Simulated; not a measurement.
Computed with an electronic-structure code on PBE0-D4/def2-TZVP structures; ΔE is electronic, products minus reactants. CBS: MP2 limit from def2 TZ/QZ plus the TZ coupled-cluster correction, frozen cores. This one scheme is used for every species. DFT in def2-TZVPP. Each species was taken in one conformer, which may not be the lowest.

Reaction (ligand exchange at the Si–N bond): `N[SiH2]N[SiH2]Cl` + `CN[SiH2]O` → `CN([SiH2]O)[SiH2]Cl` + `N[SiH2]N`

| level | ΔE (kJ/mol) |
| --- | --- |
| PBE-D4 | 8.0 |
| r2SCAN-D4 | 6.9 |
| ωB97X-V | 8.0 |
| ωB97M-V | 7.3 |
| PBE | 12.7 |
| SCS-MP2/def2-TZVPP | 7.9 |
| MP2/def2-QZVPP | 5.8 |
| MP2/CBS(def2) | 5.7 |

Task: What does CCSD(T)/CBS give? (An estimate is asked.)

Result: Computed: +7.1 kJ/mol. The listed levels differ from it by 0.9, -0.2, 0.9, 0.2, 5.6, 0.8, -1.3, -1.4 kJ/mol.

Largest T1 diagnostic among the species: 0.011.

In def2-TZVPP, CCSD(T) changes the Hartree–Fock value by −8.5 kJ/mol (the triples alone add −1.5 kJ/mol) and MP2 changes it by −10.0 kJ/mol. The D4 term adds −7.6 kJ/mol with B3LYP and −4.0 kJ/mol with PBE0; it sums over pairs of atoms, weighted by their polarisabilities, and B3LYP, whose exchange is more repulsive, gets the larger term.

B3LYP here is the variant with VWN-RPA as its local correlation; programs differ in this.

CCSD(T)/CBS has its own doubt, a few kJ/mol and more with outer-core shells, so smaller differences from it don't rank the levels.

Wall times of runs on species here (9 to 14 atoms): PBE0-D4/def2-TZVPP single point (4 runs), 2.8 to 4.7 s each on 2 to 4 threads, plus one NVIDIA H100 GPU for one of the runs; CCSD(T)/def2-TZVPP single point (4 runs), 3.8 s to 5.7 min each on 2 to 4 threads, plus one NVIDIA H100 GPU for 2 of the runs. They ran on various AMD EPYC and Arm Neoverse processors. The hosts and some GPUs were shared with other jobs. The program was a development build.
